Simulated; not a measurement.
Molecule: C₆H₁₂ (charge 0, singlet). SMILES: CC/C=C\CC

Atoms: C1, C2, C3, C4, C5, C6, H7, H8, H9, H10, H11, H12, H13, H14, H15, H16, H17, H18. Bonds: C1-C2, C1-H7, C1-H8, C1-H9, C2-C3, C2-H10, C2-H11, C3-C4, C3-H12, C4-C5, C4-H13, C5-C6, C5-H14, C5-H15, C6-H16, C6-H17, C6-H18.

Optimised bond lengths (Å) and angles (degrees) at several levels: HF/def2-TZVP with the program; SVWN5/def2-TZVP with the program; PBE/def2-TZVP with the program; r2SCAN/def2-TZVP with the program; B3LYP-D3(BJ)/def2-TZVP with the program; PBE0/def2-TZVP with the program; wB97X-V/def2-TZVP with the program.

```csv
coordinate,HF/def2-TZVP,SVWN5/def2-TZVP,PBE/def2-TZVP,r2SCAN/def2-TZVP,B3LYP-D3(BJ)/def2-TZVP,PBE0/def2-TZVP,wB97X-V/def2-TZVP
C1-C2,1.530,1.515,(withheld),1.531,1.533,1.526,1.532
C1-H7,1.084,1.102,(withheld),1.093,1.091,1.092,1.094
C1-H8,1.085,1.102,(withheld),1.093,1.092,1.093,1.094
C2-C3,1.504,1.482,(withheld),1.496,1.499,1.494,1.504
C2-H10,1.088,1.107,(withheld),1.098,1.096,1.097,1.097
C3-C4,1.319,1.332,(withheld),1.335,1.331,1.331,1.331
C3-H12,1.079,1.100,(withheld),1.090,1.088,1.089,1.091
C2-C1-H7,110.9,110.9,110.9,110.8,110.7,110.9,110.7
C2-C1-H8,110.9,111.7,111.2,111.2,111.2,111.2,111.2
```

Problem. What belongs in the gaps?

Solution. 
- C1-C2, PBE/def2-TZVP: 1.536
- C1-H7, PBE/def2-TZVP: 1.100
- C1-H8, PBE/def2-TZVP: 1.100
- C2-C3, PBE/def2-TZVP: 1.501
- C2-H10, PBE/def2-TZVP: 1.105
- C3-C4, PBE/def2-TZVP: 1.342
- C3-H12, PBE/def2-TZVP: 1.097
